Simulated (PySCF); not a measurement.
## Hs⁹⁹⁺: ionisation energy

Hs⁹⁹⁺ [He] 2s2 2p5 [2p1/2^2 2p3/2^3, M_J = 3/2] → Hs¹⁰⁰⁺ [He] 2s2 2p4 [2p1/2^2 2p3/2^2, M_J = 2], as a difference of total energies. All numbers are calculated (PySCF 2.14, the two-component X2C-1e Hamiltonian, in an even-tempered Gaussian basis (16 s from 110 bohr⁻², ratio 2.4; 14 p from 150 bohr⁻², ratio 2.4; 5 d from 490 bohr⁻², ratio 2.6; 4 f from 730 bohr⁻², ratio 2.6)). Correlated levels: nothing frozen; the 26 highest virtual spinors dropped. "Screened" scales the spin-orbit matrix elements by Boettger's factors to mimic the two-electron term; Breit and QED terms are absent.

```
                    method  ionisation energy (eV)
           GHF (spin-free)                 38598.9
          GMP2 (spin-free)                 38601.0
 GHF (screened spin-orbit)                 36500.9
GMP2 (screened spin-orbit)                 36502.8
```

For this ion Breit and QED terms and the two-electron picture change, all absent here, outweigh the correlation shift from GHF to GMP2.

The spin-free rows relax to the high-spin LS determinant and lack the spin-orbit shift.

The labels give the starting determinants; with spin-orbit coupling the two ends relaxed to ⟨J²⟩ = 3.75, ⟨L²⟩ = 2.17, ⟨S²⟩ = 0.92 and ⟨J²⟩ = 6.00, ⟨L²⟩ = 3.43, ⟨S²⟩ = 1.45.

For comparison: 36400 ± 500 eV (theoretical estimate listed by NIST; NIST Atomic Spectra Database, ionization energies).
